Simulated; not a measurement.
All-electron atom: Sc+ in [Ar] 3d1 4s1.

Method: non-relativistic Kohn-Sham, LDA (Slater exchange, Perdew-Zunger correlation), spin-polarised, spherical densities, point nucleus; open shells are filled with parallel spins first; computed with a radial shooting solver on a logarithmic mesh with Libxc functionals.

Energy parts (hartree):
| part | energy |
|---|---|
| total | -758.43116 |
| kinetic | 757.30825 |
| electron-nucleus | -1792.29465 |
| Hartree | 313.31176 |
| exchange-correlation | -36.75652 |

Orbitals (lengths in bohr, moments of r in powers of bohr):
orbital  occ.  eigenvalue (hartree)      <r^4>
1s up       1             -160.4459  0.0001365
1s down     1             -160.4446  0.0001365
2s up       1             -17.46873    0.03589
2s down     1             -17.45820    0.03582
2p up       3             -14.50160    0.02884
2p down     3             -14.49316    0.02877
3s up       1              -2.25994      3.004
3s down     1              -2.22872      2.982
3p up       3              -1.50467      4.642
3p down     3              -1.47266      4.561
3d up       1              -0.39523      34.53
3d down     0              -0.35665      33.04
4s up       1              -0.37976      235.7
4s down     0              -0.32929      274.5

The highest occupied level is 4s up at -10.334 eV. Summed over all electrons, <r^2> = 29.56 bohr^2, which gives a Langevin (diamagnetic) susceptibility term of -23.4 x 10^-6 cm^3/mol. The electron density at the nucleus is 6153 e/bohr^3. The density falls to 0.001 e/bohr^3 at r = 4.25 bohr. Spin moment in Bohr magnetons: 2. Virial ratio -V/T = 2.00148.

Timing: the run behind this took 0.13 s on one thread (processor not recorded).
